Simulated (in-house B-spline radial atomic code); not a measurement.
**RPA and G0W0 on TPSS: At²⁺**

Configuration [Xe] 4f14 5d10 6s2 6p3, highest spin, mean-field start TPSS. Computed with an all-electron radial atomic-structure program (B-spline basis): all electrons, scalar-relativistic (spin-free one-electron X2C), finite nucleus, each spin shell either full or empty, empty states to l = 9 with an (l + 1/2)⁻⁴ tail; G0W0 by contour deformation at full frequency.

Without the two-electron picture change, the correlation of inner shells comes somewhat too large for so heavy an element.

Spin-orbit coupling, left out, splits p levels strongly here.

Command:
```bash
python run_gw.py task.json out
```
Settings (radii: box in bohr, nucleus in fm):
```
Z                        85
electrons                83
configuration            [Xe] 4f14 5d10 6s2 6p3
hamiltonian              x2c
method                   tpss,tpss
lmax                     9
rms_radius               5.53912
spin_polarised           True
box_radius               17.55
intervals                68
```

Cost of the run: 12 s on 1 thread of Arm Neoverse N1 (shared host).

Energies (hartree):

| term | value |
| --- | --- |
| mean-field total | -22871.94885 |
| Hartree-Fock functional on these orbitals | -22866.41853 |
| direct second order | -8.478 |
| second-order exchange | 2.0949 |
| SOSEX correction | 1.9755 |

(1) What is the RPA correlation energy, and what remains with SOSEX?

Quasi-particle levels (eV):

```csv
level,occupied,mean field,Σx - vxc,Σc,QP weight,G0W0
6p up,yes,-24.150,-4.41,?,?,?
6s down,yes,-35.65,-3.02,-2.20,0.920,-40.86
6p down,no,-21.606,5.84,-2.48,0.931,-18.253
```

G0W0 = mean field + (Σx - vxc) + Σc, with Σc (partial-wave tail included) taken at the quasi-particle energy. Only the outer levels were computed. Levels of low weight are left out.

(2) Where does G0W0 put 6p up?

Answers

(1) RPA gives -7.4578 hartree (-2.45 eV per electron); RPA + SOSEX gives -5.4823, and the second-order doubles -6.383 hartree (no singles). SOSEX takes back 26 % of the RPA value.

(2) At -29.050 eV, with Σc = -0.49 eV and a quasi-particle weight of 0.929. The tabulated removal energy is 26.58 ± 0.05 eV (NIST, semi-empirical); the calculation leaves out spin-orbit coupling, Breit and QED terms, and what these don't explain is the method's own error.
